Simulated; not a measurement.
A set of 12 reactions (group exchange), with CCSD(T)/CBS values in kJ/mol:

```json
{"reaction": "`CCC=O` + `COC(C)=O` → `CCCC(=O)OC` + `C=O`", "ΔE": "31.4"}
{"reaction": "`CCCCCCCCC` + `C#CCC` → `C#CCCCCCCC` + `CCCC`", "ΔE": "-11.2"}
{"reaction": "`[CH3][GeH]([F])[SiH2]F` + `[SiH3][GeH3]` → `F[SiH2][GeH2][SiH3]` + `[CH3][GeH2][F]`", "ΔE": "-14.3"}
{"reaction": "`C#[C][GeH2][GaH][NH2]` + `O[SiH3]` → `[NH2][GaH][SiH2]O` + `C#[C][GeH3]`", "ΔE": "33.3"}
{"reaction": "`C[SiH](F)[SeH]` + `FC1C[SiH2]1` → `FC1([SeH])C[SiH2]1` + `C[SiH2]F`", "ΔE": "100.2"}
{"reaction": "`OC[CH2][GaH2]` + `BO` → `OBCCO` + `[GaH3]`", "ΔE": "17.0"}
{"reaction": "`CC(=O)O[SiH2]Cl` + `[CH3][Al]([NH2])[OH]` → `[NH2][Al]([OH])[SiH2]Cl` + `COC(C)=O`", "ΔE": "170.8"}
{"reaction": "`OC[CH2][GaH2]` + `CO[SiH](C)O` → `CO[SiH](O)[GaH2]` + `CCCO`", "ΔE": "65.6"}
{"reaction": "`BS` + `NC([SiH3])[SiH2]Cl` → `BC([SiH3])[SiH2]Cl` + `NS`", "ΔE": "68.3"}
{"reaction": "`[CH3][AlH][SiH2]Cl` + `N=C(O)CO` → `[CH3][AlH][OH]` + `N=C(O)C[SiH2]Cl`", "ΔE": "-241.9"}
{"reaction": "`BC(C)B[SiH3]` + `CSC` → `CSB[SiH3]` + `BC(C)C`", "ΔE": "-94.6"}
{"reaction": "`F[SiH](F)S[SiH2]Cl` + `C=CC(F)F` → `F[SiH](F)S[SiH3]` + `C=CC(F)(F)Cl`", "ΔE": "152.8"}
```

Calculated with an electronic-structure code (gas phase, PBE0-D4/def2-TZVP geometries, no zero-point term in ΔE). CCSD(T)/CBS adds triple-zeta CCSD(T) − MP2 to the extrapolated MP2 energy (def2 sets, frozen cores). This one scheme is used for every species. Functionals use def2-TZVPP. B3LYP here is the variant with VWN-RPA as its local correlation; programs differ in this. For Ga, Ge, Se outer-core shells are correlated without core-valence functions, which leaves a few kJ/mol of doubt a bond. Scalar relativity is left out up to krypton. Each species was taken in one conformer, which may not be the lowest. Close contacts that the SMILES don't draw, and that count in the energies: Ga···O 2.21 Å in `OC[CH2][GaH2]`.

(1) Give the mean, mean absolute and largest difference (level minus CCSD(T)/CBS, kJ/mol) for: PBE0-D4, B2PLYP, PBE, B3LYP, HF/def2-TZVPP, MP2/def2-TZVPP, SCS-MP2/def2-TZVPP, CCSD/def2-TZVPP, CCSD(T)/def2-TZVPP, HF/def2-QZVPP, SCS-MP2/def2-QZVPP, HF/CBS(def2), MP2/CBS(def2), CCSD/CBS(def2). (Estimate.)

The largest T1 diagnostic in the set is 0.015, for `C=O` (customary mark 0.02).

CCSD(T)/CBS is a level of theory with its own doubt, and the functionals carry their triple-zeta basis error, so these figures describe this set and don't rank the functionals.

Results:

(1) The program gave:
| level | mean | mean absolute | largest |
| --- | --- | --- | --- |
| PBE0-D4 | -1.2 | 7.1 | 20.1 |
| B2PLYP | -0.8 | 2.9 | -7.6 |
| PBE | -2.7 | 10.7 | 26.8 |
| B3LYP | -1.9 | 6.8 | -15.4 |
| HF/def2-TZVPP | -0.6 | 7.0 | -20.7 |
| MP2/def2-TZVPP | 0.7 | 5.1 | -16.4 |
| SCS-MP2/def2-TZVPP | -0.4 | 2.8 | -8.6 |
| CCSD/def2-TZVPP | -0.2 | 1.4 | 3.3 |
| CCSD(T)/def2-TZVPP | -0.3 | 2.1 | -3.9 |
| HF/def2-QZVPP | -0.9 | 7.2 | -22.9 |
| SCS-MP2/def2-QZVPP | -0.3 | 2.7 | -11.0 |
| HF/CBS(def2) | -1.0 | 7.3 | -23.2 |
| MP2/CBS(def2) | 1.0 | 5.2 | -19.6 |
| CCSD/CBS(def2) | 0.1 | 1.5 | 3.7 |

Wall times of runs on species here (4 to 29 atoms): PBE0-D4/def2-TZVPP single point (46 runs), 0.35 to 13 s each on 2 to 4 threads, plus one NVIDIA H100 GPU for 7 of the runs; CCSD(T)/def2-QZVPP single point (5 runs), 5.5 to 37 s each on 2 threads, plus one NVIDIA H100 GPU for one of the runs; MP2/def2-QZVPP single point (41 runs), 3.5 to 59 s each on 2 to 4 threads, plus one NVIDIA H100 GPU for 9 of the runs; PBE0-D4/def2-TZVP relaxation (46 runs), 2.3 s to 7.7 min each on 2 to 4 threads, plus one NVIDIA H100 GPU for 8 of the runs; CCSD(T)/def2-TZVPP single point (46 runs), 1 s to 15 min each on 2 to 4 threads, plus one NVIDIA H100 GPU for 10 of the runs; PBE0-D4/def2-TZVP vibrational analysis (30 runs), 4 s to 5.8 min each on 2 to 4 threads, plus one NVIDIA H100 GPU for one of the runs. They ran on various AMD EPYC, Arm Neoverse and Intel Xeon processors (where recorded). Some hosts and some GPUs were shared with other jobs. The program was a development build.
